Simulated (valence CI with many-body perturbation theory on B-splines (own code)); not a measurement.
Db XXIV: calculated level list

Computed by relativistic CI+MBPT: four valence electrons over a frozen Dirac-Fock core [Xe] 4f14 5d10, a basis of 8 s, 8 p, 9 d, 9 f, 6 g, 3 h, 2 i functions for each j, with the one-electron correlation potential Σ1 (screened to all orders), the two-electron term Σ2, the three-electron term Σ3, Breit, model QED; selected single and double excitations, second order for the rest (own B-spline code, finite nucleus).

No measured spectrum was set against this ion. As an estimate, terms of the open shell hold to a few per cent of their energy, and close levels can change places; configurations with another count of f electrons can be misplaced by thousands of cm⁻¹. Core correlation moves these levels by up to 19000 cm⁻¹, and in measured spectra 5 to 20 % of such shifts remained as error; rates that hang on mixing are uncertain with them. The start configuration was taken from a lighter ion of the sequence.

Levels 1 to 45 of 66, with energies above the lowest level, (5f5/2^2 6s^2) J=4. "Leading %" is the weight of the configuration and term that name the level; weights of strongly mixed levels are sums over their largest components and can fall short. In the jj column 3d3/2^4 stands for four electrons in 3d with j = 3/2. Lifetimes count E1, E2, E3, M1 and M2 decay at the calculated energies, and are blank where another channel may lead or the interval is too uncertain; long ones can be off by a factor of two.

| No. | Configuration | Term | J | E (eV) | Leading % | Lifetime | Leading jj | g |
| --- | --- | --- | --- | --- | --- | --- | --- | --- |
| 1 | 5f2.6s2 | 3H | 4 | 0.000 | 81 |  | 5f5/2^2 6s^2 (98 %) | 0.838 |
| 2 | 5f2.6s2 | 3F | 2 | 1.550 | 73 | 723 s | 5f5/2^2 6s^2 (95 %) | 0.765 |
| 3 | 5f2.6s2 | 3H | 5 | 4.791 | 99 | 797 μs | 5f5/2 5f7/2 6s^2 (99 %) | 1.031 |
| 4 | 5f2.6s2 | 1G | 4 | 5.703 | 44 | 2.28 ms | 5f5/2 5f7/2 6s^2 (98 %) | 1.070 |
| 5 | 5f2.6s2 | 3F | 3 | 5.721 | 99 | 1.30 ms | 5f5/2 5f7/2 6s^2 (99 %) | 1.081 |
| 6 | 5f2.6s2 | 3P | 0 | 5.904 | 79 | 1.10 s | 5f5/2^2 6s^2 (92 %) |  |
| 7 | 5f2.6s2 | 3H | 6 | 7.594 | 57 | 6.69 ms | 5f5/2 5f7/2 6s^2 (78 %) | 1.093 |
| 8 | 5f3.6s | 5I° | 4 | 7.797 | 73 | 45.7 μs | 5f5/2^3 6s (90 %) | 0.658 |
| 9 | 5f2.6s2 | 3P | 2 | 8.019 | 47 | 1.18 ms | 5f5/2 5f7/2 6s^2 (92 %) | 1.165 |
| 10 | 5f3.6s | 5I° | 5 | 9.080 | 48 | 66.3 μs | 5f5/2^3 6s (84 %) | 0.939 |
| 11 | 5f2.6s2 | 3P | 1 | 9.133 | 99 | 2.47 ms | 5f5/2 5f7/2 6s^2 (99 %) | 1.499 |
| 12 | 5f3.6s | 5F° | 1 | 10.814 | 52 | 3.17 μs | 5f5/2^3 6s (88 %) | 0.327 |
| 13 | 5f2.6s2 | 3F | 4 | 10.922 | 57 | 574 μs | 5f7/2^2 6s^2 (99 %) | 1.136 |
| 14 | 5f2.6s2 | 1I | 6 | 11.184 | 57 | 664 μs | 5f7/2^2 6s^2 (78 %) | 1.069 |
| 15 | 5f3.6s | 5F° | 2 | 11.360 | 32 | 4.08 μs | 5f5/2^3 6s (87 %) | 1.159 |
| 16 | 5f3.6s | 5G° | 2 | 12.411 | 62 | 180 μs | 5f5/2^3 6s (84 %) | 0.528 |
| 17 | 5f3.6s | 5I° | 6 | 12.530 | 80 | 122 μs | 5f5/2^2 5f7/2 6s (90 %) | 1.070 |
| 18 | 5f3.6s | 5I° | 5 | 13.083 | 44 | 24.5 μs | 5f5/2^2 5f7/2 6s (81 %) | 0.958 |
| 19 | 5f3.6s | 5G° | 3 | 13.138 | 34 | 10.3 μs | 5f5/2^3 6s (77 %) | 1.057 |
| 20 | 5f2.6s2 | 3P | 2 | 13.432 | 50 | 535 μs | 5f7/2^2 6s^2 (96 %) | 1.230 |
| 21 | 5f3.6s | 3G° | 4 | 14.232 | 32 | 8.64 μs | 5f5/2^2 5f7/2 6s (91 %) | 0.978 |
| 22 | 5f3.6s | 5F° | 2 | 14.457 | 36 | 9.00 μs | 5f5/2^2 5f7/2 6s (93 %) | 1.408 |
| 23 | 5f3.6s | 5F° | 3 | 14.586 | 50 | 10.3 μs | 5f5/2^2 5f7/2 6s (94 %) | 1.093 |
| 24 | 5f3.6s | 5I° | 7 | 14.694 | 64 | 193 μs | 5f5/2^2 5f7/2 6s (68 %) | 1.125 |
| 25 | 5f3.6s | 3I° | 5 | 14.850 | 43 | 11.2 μs | 5f5/2^2 5f7/2 6s (99 %) | 1.062 |
| 26 | 5f3.6s | 5F° | 4 | 15.767 | 47 | 5.70 μs | 5f5/2^2 5f7/2 6s (82 %) | 1.168 |
| 27 | 5f3.6s | 3K° | 6 | 15.804 | 56 | 19.5 μs | 5f5/2^2 5f7/2 6s (95 %) | 0.939 |
| 28 | 5f3.6s | 5F° | 1 | 15.805 | 29 | 2.27 μs | 5f5/2^2 5f7/2 6s (89 %) | 1.028 |
| 29 | 5f3.6s | 3F° | 2 | 15.998 | 27 | 2.23 μs | 5f5/2^2 5f7/2 6s (84 %) | 1.124 |
| 30 | 5f3.6s | 5G° | 4 | 16.213 | 58 | 11.8 μs | 5f5/2^2 5f7/2 6s (88 %) | 1.090 |
| 31 | 5f3.6s | 3K° | 8 | 16.242 | 41 | 21.0 ms | 5f5/2^2 5f7/2 6s (69 %) | 1.151 |
| 32 | 5f3.6s | 3G° | 3 | 16.289 | 48 | 5.81 μs | 5f5/2^2 5f7/2 6s (87 %) | 1.000 |
| 33 | 5f3.6s | 5D° | 0 | 16.805 | 67 | 45.4 μs | 5f5/2^2 5f7/2 6s (100 %) |  |
| 34 | 5f3.6s | 5G° | 3 | 16.899 | 22 | 4.02 μs | 5f5/2^2 5f7/2 6s (85 %) | 1.086 |
| 35 | 5f3.6s | 5D° | 2 | 17.329 | 45 | 3.57 μs | 5f5/2^2 5f7/2 6s (98 %) | 1.145 |
| 36 | 5f3.6s | 3L° | 7 | 17.342 | 48 | 63.7 μs | 5f5/2^2 5f7/2 6s (92 %) | 0.964 |
| 37 | 5f3.6s | 5G° | 5 | 17.418 | 30 | 2.15 μs | 5f5/2^2 5f7/2 6s (70 %) | 1.167 |
| 38 | 5f3.6s | 3H° | 6 | 17.484 | 39 | 2.14 μs | 5f5/2^2 5f7/2 6s (80 %) | 1.160 |
| 39 | 5f3.6s | 5D° | 1 | 17.511 | 43 | 3.16 μs | 5f5/2^2 5f7/2 6s (97 %) | 1.315 |
| 40 | 5f3.6s | 3G° | 3 | 18.137 | 51 | 3.36 μs | 5f5/2^2 5f7/2 6s (95 %) | 1.022 |
| 41 | 5f3.6s | 3I° | 5 | 18.486 | 43 | 2.26 μs | 5f5/2^2 5f7/2 6s (79 %) | 1.014 |
| 42 | 5f2.6s2 | 1S | 0 | 18.557 | 79 | 203 μs | 5f7/2^2 6s^2 (92 %) |  |
| 43 | 5f3.6s | 3K° | 7 | 18.566 | 30 | 8.79 μs | 5f5/2 5f7/2^2 6s (63 %) | 1.072 |
| 44 | 5f3.6s | 3D° | 1 | 18.600 | 58 | 607 ns | 5f5/2^2 5f7/2 6s (85 %) | 0.815 |
| 45 | 5f3.6s | 3D° | 2 | 18.698 | 32 | 4.73 μs | 5f5/2^2 5f7/2 6s (68 %) | 1.035 |

Where two levels of one J and parity lie close, their mixing, g and order are uncertain.

The ionisation energy to 5f.6s2 2F°_5/2 of the next ion comes out as 545.29 eV. All 66 levels together are meant to be complete up to 22.541 eV.

Timing: the calculation behind this needed 7.5 min of wall time on one thread of Arm Neoverse V1. The host was shared with other jobs, which can slow a run.
